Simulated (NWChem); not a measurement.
Species: C$_{2}$H$_{9}$BS; SMILES of its parts B.S(C)C

```xyz
13

B      0.2875     1.7911     0.0000
H     -0.1580     2.2901    -1.0212
H      1.4950     1.5966     0.0000
H     -0.1580     2.2901     1.0212
C      0.2687    -0.8122    -1.3840
S     -0.5210     0.0239     0.0000
C      0.2687    -0.8122     1.3840
H      1.3595    -0.6958    -1.3143
H     -0.0201    -1.8721    -1.4006
H     -0.0914    -0.3161    -2.2949
H      1.3595    -0.6958     1.3143
H     -0.0914    -0.3161     2.2949
H     -0.0201    -1.8721     1.4006
```
Atoms are numbered in this order, from 1.

Computed with NWChem. Coordinates come from a PBE0/def2-SVP optimisation. Total energies compare along this basis series because the functional is fixed.

| level | basis functions | energy (Ha) | highest occupied level (eV) | orbital gap (eV) | dipole (D) | relative time |
|---|---|---|---|---|---|---|
| PBE0/def2-SVP | 105 | -504.1697 | -7.74 | 8.61 | 4.89 | 1 |
| PBE0/def2-SVPD | 159 | -504.1814 | -7.81 | 8.11 | 4.71 | 3 |
| PBE0/def2-TZVP | 184 | -504.4274 | -7.80 | 8.25 | 4.71 | 3 |
| PBE0/def2-TZVPP | 261 | -504.4302 | -7.80 | 8.25 | 4.69 | 7 |

Relative times are rough (shared machine, one core).
